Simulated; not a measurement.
Reactions of FGe2H5 (`[F][GeH2][GeH3]`).

Isolated molecules relaxed with PBE0-D4/def2-TZVP; ΔE leaves out vibrations. CCSD(T)/CBS adds triple-zeta CCSD(T) − MP2 to the extrapolated MP2 energy (def2 sets, frozen cores). This one scheme is used for every species, atoms too. For atomizations the MP2-based limit and the directly extrapolated one differ by several kJ/mol either way, and by 10 to 25 for some Ge, Se and Sn compounds, so smaller differences from it don't rank the levels. Functionals use def2-TZVPP. Open shells (•) are unrestricted, without spin–orbit coupling. Spin–orbit coupling would lower the free atoms: a little for F; clearly for Ge. Elements past krypton have def2 core potentials. Bonds to Ge, In, Se are less sure, by a few kJ/mol each and by 10 to 20 or more in all where they break to atoms, as the def2 sets lack core-valence functions. Scalar relativity is left out up to krypton. Each species was taken in one conformer, which may not be the lowest.

| reaction | B2PLYP (kcal/mol) | MP2/CBS(def2) (kcal/mol) |
| --- | --- | --- |
| `[F][GeH2][GeH3]` → F• + 2 Ge• + 5 H• | 517.4 | 525.7 |
| `[F][GeH2][GeH3]` + H₂ → `[GeH3][GeH3]` + H–F | 8.0 | 6.5 |
| `[F][GeH2][GeH3]` + `C=[C]([SiH3])[InH2]` → `[F][GeH2][InH2]` + `C=[C]([SiH3])[GeH3]` | -4.2 | -3.8 |
| `[F][GeH2][GeH3]` + `C[SeH]` → `C[Se][GeH2][F]` + GeH₄ | -9.2 | -11.0 |
| `[F][GeH2][GeH3]` + `N[SiH2]SS` → `N[SiH2][S][GeH3]` + `[F][GeH2][SH]` | -27.0 | -29.1 |
| `[F][GeH2][GeH3]` + `FBN[SiH3]` → `F[BH][GeH2][F]` + `[SiH3][NH][GeH3]` | 42.5 | 41.8 |
| `[F][GeH2][GeH3]` + `CC#CO` → `CC#C[O][GeH3]` + `[F][GeH3]` | -3.1 | -2.9 |
| `[F][GeH2][GeH3]` + `BNC=C` → `B[N]([GeH3])C=C` + `[F][GeH3]` | 8.3 | 5.2 |
| `[F][GeH2][GeH3]` → `[F][GeH3]` + `[GeH2]` | 45.1 | 50.6 |
| `[F][GeH2][GeH3]` + `N[CH2][GeH3]` → `[F][GeH2][CH2][GeH3]` + `[NH2][GeH3]` | -14.5 | -18.0 |

Problem. Give the CCSD(T)/CBS values in the same order. (Estimate.)

Solution. The calculation gave: 529.3, 5.8, -4.1, -9.6, -27.3, 41.4, -1.8, 6.5, 47.3, -15.9 kcal/mol.

Largest T1 diagnostic: 0.014, for `C=[C]([SiH3])[InH2]`.

Wall-clock times of runs on species here (2 to 13 atoms): PBE0-D4/def2-TZVPP single point (25 runs), 0.05 to 11 s each on 2 to 4 threads, plus one NVIDIA H100 GPU for one of the runs; PBE0-D4/def2-TZVP vibrational analysis (21 runs), 0.15 s to 6.4 min each on 2 to 4 threads. They ran on various AMD EPYC, Arm Neoverse and Intel Xeon processors (where recorded). Some hosts and some GPUs were shared, so the times are rough. The program was a development build.
